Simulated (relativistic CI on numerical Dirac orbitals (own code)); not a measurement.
Electric-dipole lines of Ds⁶²⁺

Computed by Dirac-Coulomb-Breit CI, separate exchange-only KLI orbitals for each configuration, model QED, unscaled Slater integrals (own radial code, finite nucleus).

Configurations in the expansion (outside the closed core [Ar] 3d10): 4s²4p⁶4d¹⁰4f², 4s²4p⁶4d⁹4f³, 4s²4p⁵4d¹⁰4f³, 4s²4p⁶4d¹⁰4f5s, 4s²4p⁶4d¹⁰4f5p, 4s²4p⁶4d¹⁰5s², 4s4p⁶4d¹⁰4f³, 4s²4p⁶4d⁹4f²5s, 4s²4p⁶4d¹⁰5s5p, 4s²4p⁶4d¹⁰4f5d, 4s²4p⁶4d⁹4f5s², 4s²4p⁶4d⁹4f²5p, 4s²4p⁶4d¹⁰5s5d, 4s²4p⁶4d¹⁰5p², 4s²4p⁶4d¹⁰4f5f, 4s²4p⁶4d⁹4f5s5p. Levels of other configurations are missing.

```
λ vac (Å)                  Lower                    Upper   A (s⁻¹)        gf  Branching (%)
   25.971  4s²4p⁶4d¹⁰4f² ³H4 [1]  4s²4p⁶4d⁹4f³ ³G°3 [130]  7.12e+11  5.04e-01           24.3
   26.229  4s²4p⁶4d¹⁰4f² ³H4 [1]  4s²4p⁶4d⁹4f³ ³I°5 [113]  3.04e+12  3.44e+00           99.7
   26.271  4s²4p⁶4d¹⁰4f² ³H4 [1]  4s²4p⁶4d⁹4f³ ³G°5 [111]  5.06e+11  5.76e-01           99.8
   26.304  4s²4p⁶4d¹⁰4f² ³H5 [4]  4s²4p⁶4d⁹4f³ ³I°6 [197]  5.65e+11  7.62e-01           24.3
   26.322  4s²4p⁶4d¹⁰4f² ³P0 [3]  4s²4p⁶4d⁹4f³ ³D°1 [166]  1.75e+12  5.47e-01           79.5
   26.333  4s²4p⁶4d¹⁰4f² ³F2 [2]  4s²4p⁶4d⁹4f³ ³G°3 [130]  2.21e+12  1.61e+00           75.5
   26.472  4s²4p⁶4d¹⁰4f² ³H5 [4]  4s²4p⁶4d⁹4f³ ³H°5 [191]  1.40e+12  1.62e+00           53.9
   26.491  4s²4p⁶4d¹⁰4f² ¹G4 [5]  4s²4p⁶4d⁹4f³ ³G°4 [196]  1.34e+12  1.26e+00           50.1
   26.509  4s²4p⁶4d¹⁰4f² ³F2 [2]  4s²4p⁶4d⁹4f³ ³F°2 [118]  1.90e+12  1.00e+00           99.5
   26.524  4s²4p⁶4d¹⁰4f² ³F3 [6]  4s²4p⁶4d⁹4f³ ³G°4 [196]  1.06e+12  1.01e+00           39.9
   26.592  4s²4p⁶4d¹⁰4f² ³H5 [4]  4s²4p⁶4d⁹4f³ ³F°4 [186]  1.17e+12  1.11e+00           69.0
   26.653  4s²4p⁶4d¹⁰4f² ¹G4 [5]  4s²4p⁶4d⁹4f³ ³H°5 [191]  1.13e+12  1.32e+00           43.5
   26.707  4s²4p⁶4d¹⁰4f² ¹G4 [5]  4s²4p⁶4d⁹4f³ ³D°3 [190]  1.06e+12  7.93e-01           53.3
   26.871  4s²4p⁶4d¹⁰4f² ³H4 [1]   4s²4p⁶4d⁹4f³ ³G°3 [95]  1.24e+12  9.43e-01           74.4
   26.922  4s²4p⁶4d¹⁰4f² ³F3 [6]  4s²4p⁶4d⁹4f³ ⁵F°2 [184]  1.55e+12  8.44e-01           89.7
   26.925  4s²4p⁶4d¹⁰4f² ³H4 [1]   4s²4p⁶4d⁹4f³ ³H°4 [94]  1.95e+12  1.91e+00           99.9
   26.958  4s²4p⁶4d¹⁰4f² ¹I6 [7]  4s²4p⁶4d⁹4f³ ³I°6 [197]  1.76e+12  2.50e+00           75.7
   26.977  4s²4p⁶4d¹⁰4f² ³H5 [4]  4s²4p⁶4d⁹4f³ ¹I°6 [178]  7.17e+11  1.02e+00           96.9
   27.064  4s²4p⁶4d¹⁰4f² ¹I6 [7]  4s²4p⁶4d⁹4f³ ¹K°7 [192]  1.78e+12  2.94e+00          100.0
   27.223  4s²4p⁶4d¹⁰4f² ³H5 [4]  4s²4p⁶4d⁹4f³ ³I°6 [171]  5.53e+11  7.99e-01           89.8
```

Terms are leading LS components. Brackets give the number of a level in order of energy, since labels repeat. The list gives strong lines, with weight on those to low levels, without lines whose two gauges differ by over a factor of 2.5, among the lowest 200 of 1885 levels, so that lines to higher ones, which can be the strongest, are missing. Levels whose partners in the same complex of configurations lie outside the list can be far off, and so can their lines. Rates are taken at the computed energies, electric ones in the length gauge.

At this charge energies of transitions that change n are usually good to better than 1 %, and those within a shell (Δn = 0) to a few per cent.

LS names give the leading component of a level, which can be under half, so a name can repeat, a term be missing and a line seem to break the LS rules.

Timing: the run behind this took 1.8 s of wall time on one thread (processor not recorded).
